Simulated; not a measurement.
Calculated with an electronic-structure code (gas phase, PBE0-D4/def2-TZVP geometries, no zero-point term in ΔE). CCSD(T)/CBS is the MP2 limit (def2-TZVPP, def2-QZVPP) plus CCSD(T) − MP2 in def2-TZVPP, frozen cores. Double bonds are as drawn, so ΔE can hold a change between cis and trans. DFT in def2-TZVPP. B3LYP here is the variant with VWN-RPA as its local correlation; programs differ in this. Scalar relativity is left out up to krypton.

Reaction (redistribution): `[BH2][Zn][F]` + `C/C=C(\F)[SiH3]` → `[CH3][Zn][F]` + `B/C=C(\F)[SiH3]`

```
             level  ΔE (kJ/mol)  difference from CCSD(T)/CBS
           ωB97M-V        -58.4                          1.2
            B2PLYP        -62.8                         -3.2
            r2SCAN        -62.7                         -3.1
              PBE0        -58.0                          1.6
             B3LYP        -59.9                         -0.3
    MP2/def2-TZVPP        -68.1                         -8.5
SCS-MP2/def2-TZVPP        -63.0                         -3.4
CCSD(T)/def2-TZVPP        -60.0                         -0.4
      HF/CBS(def2)        -53.8                          5.8
     MP2/CBS(def2)        -67.6                         -8.0
       CCSD(T)/CBS        -59.6                            0
```

Largest T1 diagnostic among the species: 0.016.

In def2-TZVPP, CCSD(T) changes the Hartree–Fock value by −6.7 kJ/mol (the triples alone add −2.6 kJ/mol) and MP2 by −14.7 kJ/mol.

Wall-clock times of runs on species here (5 to 12 atoms): PBE0-D4/def2-TZVPP single point (4 runs), 0.75 to 4.5 s each on 2 to 4 threads; CCSD(T)/def2-TZVPP single point (2 runs), 92 s to 3.5 min each on 4 threads. They ran on various Arm Neoverse and Intel Xeon processors. The hosts were shared, and the program was a development build.
